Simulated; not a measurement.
The numbers below are computed, except where a source is named.
Species: Ar2+. Configuration: [Ne] 3s2 3p(up 2, down 2) (spins set by hand, not the high-spin state).

Level of theory: non-relativistic Kohn-Sham, PBE, spin-polarised, spherical densities, point nucleus (a radial shooting solver on a logarithmic mesh with Libxc functionals).

Energy parts (hartree):
total: -525.70180
kinetic: 525.14685
electron-nucleus: -1234.80949
Hartree: 213.76694
exchange-correlation: -29.80610

Orbitals (lengths in bohr, moments of r in powers of bohr):
| orbital | occ. | eigenvalue (hartree) | <r^2> | <1/r> |
|---|---|---|---|---|
| 1s | 2 | -115.2988 | 0.009983 | 17.55 |
| 2s | 2 | -11.93357 | 0.2052 | 3.527 |
| 2p | 6 | -9.55012 | 0.1764 | 3.447 |
| 3s | 2 | -1.84788 | 2.048 | 1.038 |
| 3p | 4 | -1.30194 | 2.522 | 0.9242 |

The highest occupied level is 3p at -35.428 eV. The electron density at the nucleus is 3850 e/bohr^3. The density falls to 0.001 e/bohr^3 at r = 3.19 bohr. Virial ratio -V/T = 2.00106.

Run time: the run behind this took 0.1 s (wall time) on one thread (processor not recorded).
